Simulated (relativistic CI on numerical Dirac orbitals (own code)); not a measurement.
**One change at a time: Cn⁸³⁺**

Base calculation: Dirac-Coulomb-Breit CI, orbitals from a KLI potential per configuration, QED by a radiative potential, unscaled Slater integrals.

CI space (outside the closed core [Ar]): 3d¹⁰4s, 3d¹⁰4p, 3d¹⁰4d, 3d¹⁰4f, 3d¹⁰5s, 3d¹⁰5p, 3d¹⁰5d, 3d⁹4s², 3d¹⁰5f, 3d¹⁰5g, 3d⁹4p², 3d⁸4s4p², 3d⁹4p4d, 3d¹⁰6s, 3d⁹4s4p, 3d⁸4s4d², 3d¹⁰6p, 3d⁹4p4f, 3d¹⁰6d, 3d⁹4d², 3d⁸4s4f², 3d¹⁰6f, 3d⁹4s4d, 3d⁹4d4f, 3d¹⁰7s, 3d⁹4f², 3d⁹4s4f, 3d¹⁰8s, 3d⁸4s²4p, 3d⁸4s²4d, 3d⁹4s5s, 3d⁸4s²4f, 3d⁹4s5p, 3d⁸4s4p4d, 3d⁹4s5d, 3d⁸4s4p4f. Levels of other configurations are missing.

Variants: (1) P86 correlation estimate; (2) Breit term removed; (3) configuration mixing switched off. Shifts of the energy above 3d¹⁰4s ²S1/2, in eV, for the lowest level and the first level of each name with at least 55 % of one term (blank where a level changes its place among those of its configuration and J or its character, or is not in the variant):

| Level | Base | Δ(1) | Δ(2) | Δ(3) |
| --- | --- | --- | --- | --- |
| 3d¹⁰4s ²S1/2 | 0.00 | 0.00 | 0.00 | 0.00 |
| 3d¹⁰4p ²P°1/2 | 209.65 | +0.06 | -6.77 | -2.07 |
| 3d¹⁰4p ²P°3/2 | 1190.30 | +0.06 | +2.49 | -2.55 |
| 3d¹⁰4d ²D3/2 | 1476.12 | +0.24 | +3.96 | -2.61 |
| 3d¹⁰4d ²D5/2 | 1652.36 | +0.24 | +6.52 | -2.79 |
| 3d¹⁰4f ²F°5/2 | 1941.15 | -0.38 | +7.88 | -2.98 |
| 3d¹⁰4f ²F°7/2 | 1997.99 | -0.38 | +9.69 | -3.07 |
| 3d¹⁰5s ²S1/2 | 3276.75 | -0.06 | +6.02 | -3.31 |
| 3d¹⁰5p ²P°1/2 | 3378.27 | +0.01 | +2.93 | -3.42 |
| 3d¹⁰5p ²P°3/2 | 3846.28 | +0.01 | +6.94 | -3.25 |
| 3d⁹4s² ²D5/2 | 3921.87 | +1.54 | +3.11 | +0.46 |
| 3d¹⁰5d ²D3/2 | 3985.28 | +0.10 | +7.65 | -3.29 |
| 3d¹⁰5d ²D5/2 | 4072.65 | +0.10 | +9.00 | -3.34 |
| 3d¹⁰5f ²F°5/2 | 4202.83 | -0.26 | +9.73 | -3.44 |

At this charge energies of transitions that change n are usually good to better than 1 %, and those within a shell (Δn = 0) to a few per cent.

Ionisation energy from the two ground configurations alone: base 8182.21 eV; Breit term removed 8194.1 eV.

LS names give the leading component of a level, which can be under half, so a name can repeat, a term be missing and a line seem to break the LS rules.

Timing: 4 timed runs behind this took 3.6 to 6 s of wall time each, on one thread (processor not recorded).
